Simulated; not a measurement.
The einsteinium ion Es2+, 97 electrons, occupied as [Rn] 5f11. Method: scalar-relativistic Kohn-Sham, LDA (Slater exchange, Perdew-Wang correlation), spin-polarised, spherical densities, point nucleus; open shells are filled with parallel spins first (spin-orbit coupling, left out, can overturn this in heavy ions); hard spherical wall at 10 bohr; computed with a radial shooting solver on a logarithmic mesh with Libxc functionals.

Radial electron density D(r) = 4 pi r^2 rho(r):

| r (bohr) | D(r) (e/bohr) | spin D(r) |
|---|---|---|
| 0.002436 | 85.02 | -0.0000611 |
| 0.002859 | 97.27 | -0.0000677 |
| 0.003328 | 109.0 | -0.0000731 |
| 0.003905 | 120.9 | -0.0000772 |
| 0.004583 | 131.5 | -0.0000790 |
| 0.005335 | 139.6 | -0.0000782 |
| 0.006261 | 145.1 | -0.0000745 |
| 0.007347 | 146.9 | -0.0000688 |
| 0.008554 | 145.1 | -0.0000638 |
| 0.01004 | 140.1 | -0.0000634 |
| 0.01169 | 133.9 | -0.0000741 |
| 0.01371 | 128.6 | -0.000107 |
| 0.01609 | 127.6 | -0.000174 |
| 0.01873 | 133.1 | -0.000281 |
| 0.02198 | 146.8 | -0.000450 |
| 0.02559 | 165.2 | -0.000664 |
| 0.03003 | 185.0 | -0.000916 |
| 0.03525 | 197.6 | -0.00107 |
| 0.04103 | 197.4 | -0.000799 |
| 0.04815 | 184.5 | 0.000884 |
| 0.05651 | 166.9 | 0.00630 |
| 0.06578 | 157.8 | 0.0193 |
| 0.0772 | 164.5 | 0.0497 |
| 0.08987 | 181.7 | 0.106 |
| 0.1055 | 194.1 | 0.209 |
| 0.1238 | 184.1 | 0.365 |
| 0.1441 | 156.2 | 0.552 |
| 0.1691 | 129.4 | 0.745 |
| 0.1984 | 125.8 | 0.852 |
| 0.231 | 138.7 | 0.793 |
| 0.2711 | 143.5 | 0.536 |
| 0.3156 | 123.8 | 0.204 |
| 0.3703 | 87.97 | -0.00727 |
| 0.4346 | 60.38 | 0.181 |
| 0.5059 | 51.13 | 0.824 |
| 0.5937 | 50.07 | 1.81 |
| 0.6911 | 46.30 | 2.68 |
| 0.8111 | 37.36 | 3.16 |
| 0.9518 | 27.83 | 3.06 |
| 1.108 | 21.02 | 2.56 |
| 1.3 | 15.77 | 1.85 |
| 1.526 | 11.26 | 1.16 |
| 1.776 | 7.370 | 0.655 |
| 2.085 | 4.079 | 0.312 |
| 2.427 | 1.983 | 0.134 |
| 2.848 | 0.7705 | 0.0474 |
| 3.342 | 0.2437 | 0.0143 |
| 3.891 | 0.06693 | 0.00381 |
| 4.566 | 0.01392 | 0.000728 |
| 5.358 | 0.002332 | 0.0000857 |
| 6.238 | 0.0003428 | 0.00000187 |

D(r) has 4 maxima, at r = 0.00729, 0.0379, 0.107, 0.260 bohr, and minima at 0.0153, 0.0668, 0.188 bohr, inside which lie 1.82, 10.70, 30.32 electrons.

Timing: the run behind this took 0.49 s on one thread (processor not recorded).
